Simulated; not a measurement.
Reactions of CH5F2NOSi (`OC(F)(F)N[SiH3]`).

Isolated molecules relaxed with PBE0-D4/def2-TZVP; ΔE leaves out vibrations. CBS: MP2 limit from def2 TZ/QZ plus the TZ coupled-cluster correction, frozen cores. This one scheme is used for every species. For Se outer-core shells are correlated without core-valence functions, which leaves a few kJ/mol of doubt a bond. Scalar relativity is left out up to krypton. One conformer a species, not always the lowest.

**Question.** Order these by ΔE at CCSD(T)/CBS, lowest first. (An estimate is asked.)
A. `OC(F)(F)N[SiH3]` + `CBS` → `CBS[SiH3]` + `NC(O)(F)F`
B. `OC(F)(F)N[SiH3]` + `OCS` → `OCS[SiH3]` + `NC(O)(F)F`
C. `OC(F)(F)N[SiH3]` + HCl → `OC(F)(F)Cl` + `N[SiH3]`
D. `OC(F)(F)N[SiH3]` + `O[SiH](F)[SeH]` → `F[SiH]([SeH])O[SiH3]` + `NC(O)(F)F`
E. `OC(F)(F)N[SiH3]` + `BNC=C` → `BN([SiH3])C=C` + `NC(O)(F)F`
F. `OC(F)(F)N[SiH3]` + `OCF` → `FCO[SiH3]` + `NC(O)(F)F`

**Answer.** D (-12.9 kcal/mol), F (-8.0 kcal/mol), B (-3.4 kcal/mol), A (-0.9 kcal/mol), E (+3.4 kcal/mol), C (+12.8 kcal/mol).

Largest T1 diagnostic: 0.013, for `BNC=C`.

Wall times of runs on species here: PBE0-D4/def2-TZVP vibrational analysis (14 runs), 1.5 s to 3.4 min each. They ran on 2 to 4 threads of various AMD EPYC, Arm Neoverse and Intel Xeon processors (where recorded), plus one NVIDIA H100 GPU for one of the runs. Some shared hosts and GPUs; development build.
